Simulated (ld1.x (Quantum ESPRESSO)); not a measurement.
**An odd input for ld1.x (Quantum ESPRESSO) 7.5 (Ge (Z = 32))**

Command:

```bash
ld1.x < Ge.in > Ge.out
```

Input:

```
&input
   title='Ge', zed=32., rel=2, dft='PZ', iswitch=3,
   config='[Ar] 3d10 4s2 4p2', rel_dist='average',
   nld=5, rlderiv=2.05, eminld=-4.0, emaxld=5.0, deld=0.02
 /
 &inputp
   pseudotype=3, lpaw=.true., tm=.true., lloc=-2, rcloc=1.05,
   nlcc=.true., rcore=0.85,
   which_augfun='PSQ', rmatch_augfun_nc=.true.,
   file_pseudopw='Ge.UPF', file_wfcaegen='ae.wfc', file_wfcncgen='nc.wfc', file_beta='beta', file_chi='chi', file_wfcusgen='us.wfc'
 /
6
4S  1  0   2.00   0.30  1.50  1.80  0.0
4S  1  0   0.00  -0.20  1.50  1.80  0.0
4P  2  1   2.00   0.00  1.45  1.90  0.0
4P  2  1   0.00   2.70  1.45  1.90  0.0
3D  3  2  10.00   0.00  0.65  0.90  0.0
3D  3  2   0.00   1.50  0.65  0.90  0.0
 &test
   configts(1)='3d10 4s2 4p2'
 /
```

Output:

```
Program LD1 v.7.5

 %%%%%%%%%%%%%%%%%%%%%%%%%%%%%%%%%%%%%%%%%%%%%%%%%%%%%%%%%%%%%%%%%%%%%%%%%%%%%%
     Error in routine ld1_readin (1):
     unbound states must be empty
 %%%%%%%%%%%%%%%%%%%%%%%%%%%%%%%%%%%%%%%%%%%%%%%%%%%%%%%%%%%%%%%%%%%%%%%%%%%%%%

     stopping ...
```

Task: This input was made by a single change from one that runs to its end. What was changed?

Result: The change: an energy typed for the occupied state 4S. The program refuses the input: "ld1_readin: unbound states must be empty".
